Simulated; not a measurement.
`C=C(F)BS` + HCl → `SBCl` + `C=CF`  (ligand exchange at a B–C bond)

Computed with an electronic-structure code on PBE0-D4/def2-TZVP structures; ΔE is electronic, products minus reactants. CCSD(T)/CBS adds triple-zeta CCSD(T) − MP2 to the extrapolated MP2 energy (def2 sets, frozen cores). This one scheme is used for every species. DFT in def2-TZVPP. One conformer a species, not always the lowest.

`C=C(F)BS`:

Z-matrix (Å, degrees):
```
C
C 1 1.330
H 1 1.081 2 119.1
H 1 1.084 2 122.0 3 180.0
F 2 1.352 1 118.3 3 180.0
B 2 1.543 1 124.4 3 0.0
S 6 1.775 2 118.9 1 180.0
H 6 1.190 2 119.7 1 -0.0
H 7 1.343 6 97.2 2 180.0
```

HCl:

```xyz
2

Cl   -0.389    0.000    0.507
H     0.389    0.000   -0.507
```

`SBCl`:

Cartesian coordinates in Å:
```
S -0.630 -1.152 0.279
B 0.179 0.323 -0.298
Cl 0.335 0.572 -2.019
H -0.499 -0.882 1.588
H 0.614 1.139 0.450
```

`C=CF`:

Z-matrix (Å, degrees):
```
C
C 1 1.316
H 1 1.081 2 119.2
H 1 1.082 2 121.6 3 -180.0
F 2 1.336 1 122.3 3 180.0
H 2 1.084 1 125.7 3 0.0
```

**Question.** Is it downhill or uphill in electronic energy at CCSD(T)/CBS, and by how much? (An estimate is asked.)

**Answer.** The program gave: Downhill: ΔE = -57.1 kJ/mol.

**Question.** What do these levels give: revPBE-D4, B97M-V, PBE, r2SCANh, BHLYP, CCSD/CBS(def2)? (Estimate.)

**Answer.** Computed: revPBE-D4 -54.0, B97M-V -56.8, PBE -58.0, r2SCANh -58.6, BHLYP -60.0, CCSD/CBS(def2) -58.1 kJ/mol.

**Question.** What do rigid-rotor, harmonic-oscillator terms from PBE0-D4/def2-TZVP frequencies (298.15 K, 1 bar) make of the CCSD(T)/CBS value? (Best estimate.)

**Answer.** Computed: ΔZPE = +8.6 kJ/mol, ΔH = -50.9 kJ/mol, ΔS = 24 J/(mol·K), ΔG = -58.0 kJ/mol.

Largest T1 diagnostic among the species: 0.014.

In def2-TZVPP, CCSD(T) changes the Hartree–Fock value by +8.4 kJ/mol (the triples alone add +1.0 kJ/mol) and MP2 changes it by +4.8 kJ/mol. At CCSD(T), def2-SVP lies −7.9 kJ/mol from the extrapolated value and def2-TZVPP +0.7 kJ/mol. Leaving LDA and LC-ωPBE aside and taking each functional with its dispersion term where it has one, the values, not all of them listed here, spread over 7.3 kJ/mol, from PBE-QIDH to BLYP-D4. LDA lies +5.9 kJ/mol from PBE without D4.

Wall-clock times of runs on species here (2 to 9 atoms): CCSD(T)/def2-SVP single point (4 runs), 0.1 to 6 s each; BLYP-D4/def2-TZVPP single point (4 runs), 0.2 to 3.2 s each; PBE0-D4/def2-TZVPP single point (4 runs), 0.2 to 4.3 s each; B97M-V/def2-TZVPP single point (4 runs), 0.7 to 12 s each; PBE0-D4/def2-TZVP relaxation (4 runs), 0.65 to 39 s each; PBE0-D4/def2-TZVP vibrational analysis (4 runs), 1.5 s to 2.9 min each. They ran on 2 threads of Arm Neoverse V1 (where recorded). Some hosts were shared, so the times are rough. The program was a development build.
